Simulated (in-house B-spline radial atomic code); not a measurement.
Ionisation energies with and without relativity, with size and susceptibility from the Dirac run. Dirac energy differences include first-order Breit, QED and recoil terms. NIST's values go from ground level to ground level; the uncertainty of those that are theory runs from under 0.1 % in few-electron ions to several per cent in heavy many-electron ones. Computed with a B-spline radial code for spherical atoms: non-relativistic Hartree-Fock and Dirac-Hartree-Fock, averages of the configuration (point nuclei without relativity, finite nuclei with it).

```
 ion  configuration  configuration after  ionisation non-relativistic (eV)  ionisation Dirac Breit and QED (eV)  tabulated value (eV)  radius at density 0.001 (bohr)  diamagnetic susceptibility (10⁻⁶ cm³/mol)
Mn5+       [Ar] 3d2             [Ar] 3d1                             93.42                                93.04                95.604                           2.323                                    -7.3121
Tc5+       [Kr] 4d2             [Kr] 4d1                             71.72                                71.01                    72                           2.822                                    -15.155
Re5+  [Xe] 4f14 5d2        [Xe] 4f14 5d1                             67.23                                65.74                    67                           2.957                                    -22.373
Bh5+  [Rn] 5f14 6d2        [Rn] 5f14 6d1                             61.98                                59.38                  62.1                           3.192                                    -33.466
```

Cost: 16 timed runs behind this took 0.04 to 1.9 s of wall time each (median 0.7 s), on one thread (processor not recorded).
